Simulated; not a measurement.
Harmonic frequencies (cm⁻¹) at PBE0-D4/def2-TZVP from the program: 48, 91, 134, 245, 336, 616, 662, 767, 852, 887, 906, 928, 956, 969, 1074, 1130, 2221, 2294, 2371, 2378, 3926.

Each molecule was computed in one conformer, which needn't be the lowest.

(1) Which molecule is it?
A. `O[SiH2]OP`
B. `O=CCO`
C. `OC(F)BCl`
D. `O[Si@H]1[SbH][C@@H]1Cl`

Results:

(1) A.

Wall times of runs on species here: PBE0-D4/def2-TZVP vibrational analysis (4 runs), 70 s to 2.5 min each. They ran on 2 to 4 threads of Arm Neoverse V2 (where recorded). Some shared hosts; development build.
